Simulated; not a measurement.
Te35+, 17 electrons, occupied as [Ne] 3s2 3p5.

All-electron calculation, non-relativistic Kohn-Sham, TPSS, spin-polarised, spherical densities, point nucleus; open shells are filled with parallel spins first (spin-orbit coupling, left out, can overturn this in heavy ions); meta-GGA in the generalised Kohn-Sham scheme; relativity is left out, which matters for an element this heavy. Program: a radial shooting solver on a logarithmic mesh with Libxc functionals.

Energy parts (eV):
part                       energy
total                 -153678.126
kinetic                153656.992
electron-nucleus      -328085.038
Hartree                 23674.136
exchange-correlation    -2924.216

Orbitals (lengths in bohr, moments of r in powers of bohr):
orbital  occ.  eigenvalue (eV)     <r^2>      <r^4>  <1/r>
1s up       1        -32340.86  0.001143  3.301e-06  51.48
1s down     1        -32338.72  0.001142  3.300e-06  51.49
2s up       1        -6408.620   0.01815  0.0005519  11.95
2s down     1        -6407.533   0.01814  0.0005511  11.95
2p up       3        -6145.089   0.01362  0.0003576  11.91
2p down     3        -6143.016   0.01361  0.0003574  11.91
3s up       1        -2442.786    0.1043    0.01583  4.830
3s down     1        -2436.309    0.1045    0.01589  4.824
3p up       3        -2343.479   0.09655    0.01407  4.774
3p down     2        -2336.931   0.09671    0.01413  4.771

The highest occupied level is 3p down at -2336.9 eV. The electron density at the nucleus is 9.949e+04 e/bohr^3. For comparison, the ionisation energy in NIST's Atomic Spectra Database is 2386 eV (theoretical). In exact Kohn-Sham theory the highest level is minus the ionisation energy, but local and semilocal functionals leave it too shallow, through self-interaction and a potential that decays too fast; potentials with the right tail come closer. The density falls to 0.001 e/bohr^3 at r = 0.85 bohr. Virial ratio -V/T = 2.00014. The spin density at the nucleus is 2.476 e/bohr^3 (1s -1.715, 2s 0.908, 3s 3.283). Summed over all electrons, <r^2> = 0.8122 bohr^2, which gives a Langevin (diamagnetic) susceptibility term of -0.643 x 10^-6 cm^3/mol. Spin moment in Bohr magnetons: 1.

Time and hardware: the calculation behind this needed 0.1 s of wall time on one thread (processor not recorded).
